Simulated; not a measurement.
Results of a calculation; reference values are marked as such.
Task: No, configuration [Rn] 5f14 7s2 (the NIST ground configuration). Code: a radial shooting solver on a logarithmic mesh with Libxc functionals. Model: Dirac Kohn-Sham, BLYP, spin-unpolarised, spherical densities, point nucleus. Some entries of the table are withheld. Estimate them.

orbital,occ.,eigenvalue (Ry),<1/r> (bohr^-1)
1s1/2,2,-11025.57,(1)
2s1/2,2,-2144.586,39.23
2p1/2,2,-2072.926,39.00
2p3/2,4,-1595.087,25.71
3s1/2,2,-558.0619,14.02
3p1/2,2,-525.8267,13.88
3p3/2,4,-412.7552,10.34
3d3/2,4,-364.5417,10.24
3d5/2,6,-343.2251,9.622
4s1/2,2,-150.0524,5.998
4p1/2,2,-135.1693,5.870
4p3/2,4,-104.2003,4.662
4d3/2,4,-81.45563,4.491
4d5/2,6,-76.04024,4.271
4f5/2,6,-46.06293,4.038
4f7/2,8,-44.54084,3.955
5s1/2,2,-34.61634,2.730
5p1/2,2,-28.43033,2.611
5p3/2,4,-20.26522,2.143
5d3/2,4,-11.40901,1.924
5d5/2,6,-10.21513,1.833
6s1/2,2,-4.65889,1.124
6p1/2,2,-2.82328,0.9916
6p3/2,4,-1.61143,0.7789
5f5/2,6,(2),1.301
5f7/2,8,(3),1.251
7s1/2,2,-0.30010,0.3349

Result: 
(1) 1s1/2 <1/r> (bohr^-1): 151.4
(2) 5f5/2 eigenvalue (Ry): -0.49063
(3) 5f7/2 eigenvalue (Ry): -0.31950

Cost: the calculation behind this took 0.28 s (wall time) on one thread (processor not recorded).
